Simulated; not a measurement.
CH4BFOS (`FBOCS`). The species carries charge 0 and has multiplicity 1.

Z-matrix (Å, degrees):
```
C
S 1 1.802
O 1 1.407 2 113.7
H 1 1.093 2 105.1 3 -122.2
H 1 1.088 2 110.0 3 120.5
H 2 1.343 1 96.3 3 -68.5
B 3 1.347 1 120.8 2 -90.2
F 7 1.321 3 117.3 1 177.6
H 7 1.197 3 122.9 1 -3.5
```

Task: What are the harmonic wavenumbers in cm⁻¹ at PBE0-D4/def2-TZVP (finite differences of forces, unscaled)? (An estimate is asked.)

Result: Computed: 60, 135, 239, 306, 369, 537, 721, 808, 919, 1008, 1077, 1100, 1209, 1312, 1341, 1447, 1491, 2628, 2711, 3075, 3151.

Task: Is this a minimum?

Result: Yes, all 21 modes are real.

Task: Give the ideal-gas thermochemistry at 298.15 K and 1 bar (rigid rotor, harmonic oscillator; point group C1, symmetry number 1).

Result: Zero-point energy 153.4 kJ/mol; H(298) − E = 172.0 kJ/mol; entropy 331.8 J/(mol·K), of which translation 165.5, rotation 111.4, vibration 54.9; G(298) − E = 73.0 kJ/mol. Modes under 100 cm⁻¹ are hindered rotations or soft bends, so the harmonic entropy is rough.

Wall times of runs on this molecule (9 atoms): PBE0-D4/def2-TZVP relaxation, 63 s; PBE0-D4/def2-TZVP vibrational analysis, 5.4 min. They ran on 2 threads of Intel Xeon Platinum 8259CL. The hosts were shared, so the times are rough. The program was a development build.
